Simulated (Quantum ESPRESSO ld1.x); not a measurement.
The numbers below are computed, except where a source is named.
Question: The aim is neutral neptunium in [Rn] 5f4 6d1 7s2. What will ld1.x (Quantum ESPRESSO 7.5) do with this input?

```
 &input
    zed=93.0,
    iswitch=1,
    rel=2,
    dft='PBE',
    config='[Rn] 5f4 6d1 7s',
    lsmall=.true.,
    prefix='ld1',
    max_out_wfc=37,
    file_charge='ld1.rho',
 /
```

Answer: Refused. The program stops in el_config with "no occupancy field?": each term needs its occupation.

Output (excerpt):

```
     Program LD1 v.7.5 starts

 %%%%%%%%%%%%%%%%%%%%%%%%%%%%%%%%%%%%%%%%%%%%%%%%%%%%%%%%%%%%%%%%%%%%%%%%%%%%%%
     Error in routine el_config (18):
     no occupancy field?
 %%%%%%%%%%%%%%%%%%%%%%%%%%%%%%%%%%%%%%%%%%%%%%%%%%%%%%%%%%%%%%%%%%%%%%%%%%%%%%

     stopping ...
```

Run on one thread of a shared host, so times are rough (Intel(R) Xeon(R) Processor @ 2.60GHz): 0.48 s of CPU time, 0.51 s wall.
